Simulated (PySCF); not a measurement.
## Finite-field polarisability of Ba+ (barium, charge +1)

[Xe] 6s1, 2S determinant. Calculation: PySCF 2.14, in def2-QZVPPD with the def2 core potential (46 electrons) (7s5p3d2f1g, 60 functions); a scalar-relativistic core potential. Frozen: nothing. Energy changes in a uniform field (μhartree):

| axis | F (au) | HF | MP2 | CCSD | CCSD(T) |
| --- | --- | --- | --- | --- | --- |
| x | 0.0011 | -105.015 | -70.598 | -82.038 | -79.534 |
| x | 0.0022 | -421.240 | -282.682 | -328.877 | -318.773 |

(1) Derive α along x at CCSD(T) from the two fields.

(2) And the mean polarisability at each level?

## Answers

(1) With ΔE = −αF²/2 − γF⁴/24, α = −(16 ΔE(F) − ΔE(2F))/(6F²) = 131.4 bohr³.

(2) HF 173.4, MP2 116.7, CCSD 135.5, CCSD(T) 131.4 bohr³.
